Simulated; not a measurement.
Neutral calcium, configuration [Ar] 4s1 4f1 (not the ground configuration). Method: Dirac Kohn-Sham, PBE, spin-unpolarised, spherical densities, finite nucleus; open shells fill j = l - 1/2 first; Fermi nuclear charge, rms radius 3.4776 fm; computed with a radial shooting solver on a logarithmic mesh with Libxc functionals.

Unscreened Slater integrals over Kohn-Sham orbitals (eV). Large and small components are both included. Empty in this configuration: 4f7/2.

integral,value
"F0(4f5/2,4f5/2)",1.4510
"F2(4f5/2,4f5/2)",0.83894
"F4(4f5/2,4f5/2)",0.57069
"F0(4f5/2,4s1/2)",1.7815
"G3(4f5/2,4s1/2)",0.019143
"F0(4f5/2,3p3/2)",1.7832
"F2(4f5/2,3p3/2)",0.022638
"G2(4f5/2,3p3/2)",0.00028293
"G4(4f5/2,3p3/2)",0.00017994
"F0(4f5/2,3p1/2)",1.7832
"G2(4f5/2,3p1/2)",0.00027449
"F0(4f5/2,4f7/2)",1.4510
"F2(4f5/2,4f7/2)",0.83894
"F4(4f5/2,4f7/2)",0.57069
"G2(4f5/2,4f7/2)",0.83894
"G4(4f5/2,4f7/2)",0.57069
"G6(4f5/2,4f7/2)",0.42650
"F0(4s1/2,4s1/2)",6.7832
"F0(4s1/2,3p3/2)",8.6549
"G1(4s1/2,3p3/2)",0.59968
"F0(4s1/2,3p1/2)",8.6601
"G1(4s1/2,3p1/2)",0.59425
"F0(4s1/2,4f7/2)",1.7815
"G3(4s1/2,4f7/2)",0.019142
"F0(3p3/2,3p3/2)",19.393
"F2(3p3/2,3p3/2)",9.7304
"F0(3p3/2,3p1/2)",19.452
"G2(3p3/2,3p1/2)",9.7567
"F0(3p3/2,4f7/2)",1.7832
"F2(3p3/2,4f7/2)",0.022638
"G2(3p3/2,4f7/2)",0.00028293
"G4(3p3/2,4f7/2)",0.00017994
"F0(3p1/2,3p1/2)",19.512
"F0(3p1/2,4f7/2)",1.7832
"G4(3p1/2,4f7/2)",0.00017454
"F0(4f7/2,4f7/2)",1.4510
"F2(4f7/2,4f7/2)",0.83894
"F4(4f7/2,4f7/2)",0.57069
"F6(4f7/2,4f7/2)",0.42651

The run behind this took 0.13 s of wall time on one thread (processor not recorded).
